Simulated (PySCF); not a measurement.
W(C(OH)H)(CO)5, C6H2O6W (singlet state).
Structure used (PBE0-D3(BJ)/def2-SVP), in Å, numbered top down from 1:
```xyz
15
C6H2O6W angstrom
W     -0.0467   -0.0475   -0.4274
C     -0.0286   -0.0704    1.6768
O      0.6488    0.7352    2.4657
H     -0.6129   -0.8016    2.2758
H      0.5066    0.5367    3.4033
C     -0.0799   -0.0694   -2.5149
O     -0.0929   -0.0796   -3.6590
C      2.0241   -0.0086   -0.4472
O      3.1669    0.0237   -0.4468
C     -2.1143   -0.0536   -0.3888
O     -3.2587   -0.0607   -0.3574
C      0.0063    2.0215   -0.4005
O      0.0470    3.1642   -0.3712
C     -0.0847   -2.1105   -0.3967
O     -0.1138   -3.2553   -0.3677
```

The calculation used PySCF, TDDFT CAM-B3LYP/def2-SVPD, vertical, gas phase, core orbitals frozen in the response, def2 core potentials past Kr. Spin–orbit coupling is left out.

Frontier orbitals with the atoms that hold most of them (Löwdin shares over 4%, at most four atoms; ? is withheld):

```
orbital  ε (eV)                              atoms
 HOMO-3  -10.48     C2 40%, O3 18%, W1 14%, H4 11%
 HOMO-2   -7.78      W1 47%, C10 6%, C14 6%, C8 6%
 HOMO-1   -7.76       W1 46%, C2 8%, O3 6%, C10 5%
   HOMO       ?                                  ?
   LUMO   -1.45      C2 36%, O3 16%, C6 12%, O7 8%
 LUMO+1   -0.65  C10 12%, C8 11%, C14 11%, C12 11%
 LUMO+2   -0.46  C8 15%, C10 14%, C12 12%, C14 12%
```

Give the leading atoms of the HOMO.

W1 (bonded to 6 C) 50%; C6 (bonded to O and W) 9%; O7 (bonded to C) 7%; C14 (bonded to O and W) 5%. By element: tungsten 50%, carbon 14% or more, oxygen 7% or more.

What is the HOMO energy, and the HOMO–LUMO gap?

ε(HOMO) = -7.42 eV; the gap is 5.97 eV (0.2195 hartree).

The HOMO–LUMO gap is 5.97 eV. Where does the response calculation put the lowest singlet, and from which orbitals?

S1 is at 2.50 eV (f = 0.0000), 3.47 eV below the gap, made of HOMO→LUMO (99%). 

One configuration dominates each of S1 and S4. Which, and how do the shares of the two leading atoms of either orbital change from the occupied to the empty one?

- S1 (2.50 eV, f 0.0000), HOMO→LUMO (99%): W1 50% → at most 9%, C6 9% → 12%, C2 at most 6% → 36%, O3 at most 6% → 16%; the Löwdin share of tungsten is 50% in HOMO and at most 9% in LUMO
- S4 (3.46 eV, f 0.0062), HOMO→LUMO+1 (73%): W1 50% → at most 11%, C6 9% → at most 11%, C10 at most 6% → 12%, C8 at most 6% → 11%; the Löwdin share of tungsten is 50% in HOMO and at most 11% in LUMO+1

Timing: the TDDFT CAM-B3LYP/def2-SVPD run behind this (15 atoms in its input) took 34 min of wall time on one thread of Intel Xeon at 2.5 GHz, with a peak memory of 1.9 GiB. The host was shared, so the time is rough.
